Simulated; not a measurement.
Values are calculated unless marked as measured or tabulated.
Polarisability of the polonium ion Po+, [Hg] 6p3, at imaginary frequency. Level of theory: scalar-relativistic Kohn-Sham, exchange-only LDA, spin-unpolarised, spherical densities, finite nucleus; Fermi nuclear charge, rms radius 5.5628 fm (a radial shooting solver on a logarithmic mesh with Libxc functionals). Response by self-consistent Sternheimer equations with the Hartree and adiabatic exchange-only LDA kernel, the relativistic mass of each level held fixed and spin-orbit coupling left out.

w (hartree)  alpha1(iw) (bohr^3)
0.00266                    28.05
0.0143                     28.01
0.0360                     27.82
0.0697                     27.20
0.118                      25.77
0.186                      23.16
0.280                      19.32
0.413                      14.80
0.605                      10.43
0.892                      6.850
1.35                       4.244
2.12                       2.436
3.59                       1.202
6.94                      0.4476
17.5                      0.1055

Static values: alpha1 = 28.05 bohr^3 (4.157 angstrom^3; uncoupled 45.24).

Time and hardware: the run behind this needed 1.1 s (wall time) on one thread (processor not recorded).
